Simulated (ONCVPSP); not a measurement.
# Logarithmic derivatives: thorium (Th), ONCV

| Quantity | Value |
| --- | --- |
| Element | thorium (Th) |
| Generator | ONCVPSP 4.0.1 |
| Type | optimised norm-conserving Vanderbilt (ONCV) |
| Functional | BLYP |
| Relativity | fully relativistic |
| Frozen core | [Xe] 4f14 5d10 |
| Valence charge | 12 |
| Reference configuration | 6s2 6p6 6d2 7s2 |
| Partial waves | 6s+7s: rc 2.45 bohr, ncon 4, nbas 8, qcut 4 1/bohr, 2 projectors; 6p: rc 3.25 bohr, ncon 3, nbas 6, qcut 5.4 1/bohr, 2 projectors, debl 2.9 Ha; 6d: rc 4.00 bohr, ncon 4, nbas 8, qcut 3.5 1/bohr, 1 projector; f scattering state at 0.24 Ha: rc 3.95 bohr, ncon 4, nbas 9, qcut 4.3 1/bohr, 2 projectors, debl 0.5 Ha |
| Local potential | polynomial inside 2.05 bohr (lpopt 5, dvloc0 6 Ha) |
| Core correction | Teter function, fcfact 5, rcfact 1.1 |

Open shells are filled in proportion to 2j + 1.

In the f channel the program set the typed energies aside and used -0.117, 0.383 Ha (j = l + 1/2; the other j can differ).

The phase is arctan(r·R′/R) of the radial function R(r), unwrapped; energies in Ha, scanned from -3 to 5 Ha. A pole is an energy at which the radial function vanishes at the test radius. The pseudo phase is shifted by a multiple of π to meet the all-electron one at the reference energy, and phase errors are pseudo minus all-electron; the curves can meet again beyond the range given. Levels narrower than the energy grid can be missing from the lists of poles.

Problem. For each channel, where are the poles, and over which energies does the pseudopotential scatter like the atom?

Solution.

```
channel  radius (bohr)  reference energy (Ha)  poles, all-electron      poles, pseudo  unbroken range about the reference energy with phases within 0.05 rad  phase error 1 Ha above the reference energy (rad)
      s           2.49                  -0.16          -1.47, 3.08        -1.47, 2.87                                                              below 3.6                                             -0.006
   p3/2           3.29                  -0.78          -0.68, 1.72  -0.68, 1.72, 4.91                                                              below 3.0                                             -0.036
   p1/2           3.29                  -1.06    -1.02, 1.35, 4.81  -1.02, 1.34, 4.52                                                              below 0.0                                             -0.034
   d5/2           4.06                  -0.10     0.05, 1.53, 3.86   0.05, 1.28, 2.48                                                              below 0.4                                             -0.061
   d3/2           4.06                  -0.12     0.02, 1.47, 3.78   0.02, 1.45, 3.35                                                              below 2.0                                             +0.001
   f7/2           4.01                  -0.12    -0.10, 1.02, 2.79  -0.10, 1.05, 3.98                                                              below 1.3                                             +0.007
   f5/2           4.01                  -0.12    -0.12, 1.00, 2.77  -0.12, 1.03, 3.97                                                              below 1.3                                             +0.007
```

Phases in the d3/2 channel:

| E (Ha) | all-electron | pseudo |
| --- | --- | --- |
| -2.98 | 1.457 | 1.457 |
| -2.76 | 1.452 | 1.452 |
| -2.54 | 1.446 | 1.446 |
| -2.32 | 1.439 | 1.439 |
| -2.10 | 1.431 | 1.431 |
| -1.88 | 1.422 | 1.422 |
| -1.66 | 1.410 | 1.410 |
| -1.44 | 1.395 | 1.395 |
| -1.22 | 1.375 | 1.375 |
| -1.00 | 1.347 | 1.347 |
| -0.78 | 1.302 | 1.302 |
| -0.56 | 1.213 | 1.213 |
| -0.34 | 0.903 | 0.903 |
| -0.12 | -1.189 | -1.189 |
| 0.10 | -1.681 | -1.681 |
| 0.32 | -1.974 | -1.972 |
| 0.54 | -3.139 | -3.127 |
| 0.76 | -4.319 | -4.317 |
| 0.98 | -4.547 | -4.547 |
| 1.20 | -4.642 | -4.643 |
| 1.42 | -4.701 | -4.704 |
| 1.64 | -4.752 | -4.758 |
| 1.86 | -4.811 | -4.827 |
| 2.08 | -4.909 | -4.968 |
| 2.30 | -5.219 | -5.887 |
| 2.52 | -7.056 | -7.522 |
| 2.74 | -7.603 | -7.715 |
| 2.96 | -7.722 | -7.785 |
| 3.18 | -7.777 | -7.827 |
| 3.40 | -7.811 | -7.862 |
| 3.62 | -7.838 | -7.897 |
| 3.84 | -7.861 | -7.946 |
| 4.06 | -7.884 | -8.044 |
| 4.28 | -7.910 | -8.533 |
| 4.50 | -7.947 | -10.578 |
| 4.72 | -8.012 | -10.828 |
| 4.94 | -8.186 | -10.899 |

Run time: the ONCVPSP run behind this took 9.8 s on one thread (processor not recorded).
